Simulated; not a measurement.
CH7AlOSSi can be A, `C[S][Al]([OH])[SiH3]`, or B, `C[O][AlH][SiH2]S`.

Isolated molecules relaxed with PBE0-D4/def2-TZVP; ΔE leaves out vibrations. CCSD(T)/CBS is the MP2 limit (def2-TZVPP, def2-QZVPP) plus CCSD(T) − MP2 in def2-TZVPP, frozen cores. DFT in def2-TZVPP. B3LYP here is the variant with VWN-RPA as its local correlation; programs differ in this. Each species was taken in one conformer, which may not be the lowest.

Task: Which is lower in electronic energy at CCSD(T)/CBS, and by how much? (Estimate.)

Result: the program gave: A, by 106.7 kJ/mol.

Task: Give E(B) − E(A) in kJ/mol with MP2/def2-TZVPP, ωB97M-V, B2PLYP, PBE0-D4, CCSD(T)/def2-TZVPP, r2SCAN-D4, B3LYP-D4. (An estimate is asked.)

Result: the program gave: MP2/def2-TZVPP 109.6, ωB97M-V 100.7, B2PLYP 101.4, PBE0-D4 102.3, CCSD(T)/def2-TZVPP 104.0, r2SCAN-D4 104.4, B3LYP-D4 97.8. None reverses the order clearly.

Largest T1 diagnostic: 0.013.

In def2-TZVPP, CCSD(T) changes the Hartree–Fock value by +10.7 kJ/mol (the triples alone add +1.8 kJ/mol) and MP2 changes it by +16.3 kJ/mol.

Wall times of runs on species here (12 atoms): PBE0-D4/def2-TZVPP single point (2 runs), 3.9 to 5.5 s each; PBE0-D4/def2-TZVP vibrational analysis, 3.9 min. They ran on 4 threads of Arm Neoverse V2 or virtual AMD Turin. The hosts were shared, so the times are rough. The program was a development build.
